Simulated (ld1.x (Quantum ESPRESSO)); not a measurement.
# Building the PAW potential for mercury (LDA (PZ), scalar-relativistic).

* Element: Hg (Z = 80)
* Generator: ld1.x (Quantum ESPRESSO) 7.5
* Type: PAW
* Functional: LDA (PZ)
* Relativity: scalar-relativistic
* Frozen core: [Xe] 4f14
* Valence charge: 12
* Reference configuration: 5d10 6s0 6p0 (charge +2)
* Partial waves: 6s (bound, empty): rcut 1.65, rcutus 1.90 bohr; 6s channel at -0.4 Ry: rcut 1.65, rcutus 1.90 bohr; 6p (bound, empty): rcut 2.14, rcutus 2.26 bohr; 6p channel at -0.7 Ry: rcut 2.14, rcutus 2.26 bohr; 5d (bound): rcut 1.35, rcutus 1.60 bohr; 5d channel at 0.35 Ry: rcut 1.35, rcutus 1.60 bohr
* Local potential: all-electron potential smoothed inside 1.50 bohr (lloc = -2)
* Core correction: a·sin(br)/r model core, default radius (ld1.x builds one for every PAW set, though the input has nlcc=.false.)
* Augmentation charge: BESSEL, radius 1.05 bohr

All-electron outer shells of the reference configuration (LDA (PZ), scalar-relativistic, ld1.x):

```
shell  level (eV)  outermost node (bohr)  outermost maximum (bohr)
   5p      -86.11                   0.51                      0.93
   5d      -29.07                   0.55                      1.15
   6s      -23.79                   1.07                      2.08
   6p      -15.06                   1.26                      2.60
```

Q: Estimate the cutoffs (Ry, on a coarse ladder) from which the occupation-weighted sum of valence levels, in a spherical-Bessel basis at the reference potential, stays within 10 and 1 mRy of its value at 400 Ry.

A: 45 Ry and 80 Ry.

Q: Does the potential have ghost states?

A: Ghost states, extra bound levels that the all-electron valence spectrum of the same l lacks: s at -76.3 eV, p at -34.4 eV. A true bound ghost makes a file unfit for plane-wave use.

Q: Is the overlap operator S = 1 + Σ q|β⟩⟨β| positive definite (Bessel basis up to 400 Ry)?

A: Yes: its lowest eigenvalue is 0.27 (d channel).

Its largest configuration-test error is -61 meV (5d9 6s0 6p0). Test run stopped at test 7 of 9 (negative rho), 5 before it not solved. Not counted: 5d10 6s2 6p0 (solver errors, printed error -1072 eV); 5d9 6s2 6p0 (solver errors, printed error -18.0 eV); 5d10 6s1 6p1 (solver errors, printed error -10.2 eV); 2 more.

Timing: the calculation behind this took 3.2 s on one thread (processor not recorded).
